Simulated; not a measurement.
Spin states of CoO ([O]=[Co]). Each multiplicity (2, 4, 6) was relaxed separately from this start (or a copy with other small noise):

```xyz
2

Co     0.0480    -0.0669    -0.7639
O     -0.0480     0.0669     0.7639
```

Charge 0. Energies are electronic, without zero-point terms. Only these multiplicities were tried. The multiplicity alone is fixed; the spatial state is the one that the search reached.

Results with PBE0/def2-TZVP (unrestricted):

| state | ΔE (kcal/mol) | <S²> | point group | bonding | Hessian |
|---|---|---|---|---|---|
| doublet | 13.9 | 1.77 | C∞v | same bonds | minimum |
| quartet | 0.0 | 3.85 | C∞v | same bonds | minimum |
| sextet | 15.2 | 8.77 | C∞v | same bonds | minimum |

- doublet: Distances (Å): Co1–O2 1.686.
- quartet: Distances (Å): Co1–O2 1.611.
- sextet: Distances (Å): Co1–O2 1.642.

doublet: <S²> is 1.77 against 0.75 for a pure state, so the energy is that of a mixture of spin states.
